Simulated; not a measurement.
The structure below was handed to an optimiser as a first guess. MoS2, start arrangement: linear chain, atoms in the order S-Mo-S.

```xyz
3

S      0.0000     0.0000    -2.6457
Mo     0.0000     0.0000     0.0000
S      0.0000     0.0000     2.6457
```
Charge 0, spin multiplicity 1.

Q: What does the optimisation end at, by PBE-D3(BJ)/def2-TZVP with def2 ECPs, restricted as run?

A: After 7 energy evaluations the energy has fallen by 67.9 kcal/mol and the network of the start is kept, and the end is a linear chain S–Mo–S. The end point (D∞h): saddle of order 2, 175i, 175i cm⁻¹. The lowest imaginary mode moves mainly S1, S3, Mo2. The symmetry of the start probably held the run here.
Pushed off the saddle, the structure relaxes by a further 38.5 kcal/mol and now the bonds are those of the previous point: a bent chain S–Mo–S (now against before: Mo–S 2.09 against 2.18 Å; sorted bond angles differing by up to 74°). The end point (C2v): minimum.

Final geometry:
Distances (Å): S1–Mo2 2.089, Mo2–S3 2.089; angles (°): S1–Mo2–S3 105.8.

Spin–orbit coupling is left out, which matters for heavy atoms. The multiplicity was held at 1; other spin states were not compared, and one may lie lower. Bonds are judged by distance (1.2 times the sum of covalent radii, 1.32 for bridging hydrogen, 1.5 where pieces are held stiffly; atoms across a flat four-ring of two O, N, S or halogen bridges, and doubly bridged s-block atoms, are not joined).

The first relaxation and Hessian took about 50 core-seconds (a rough figure).
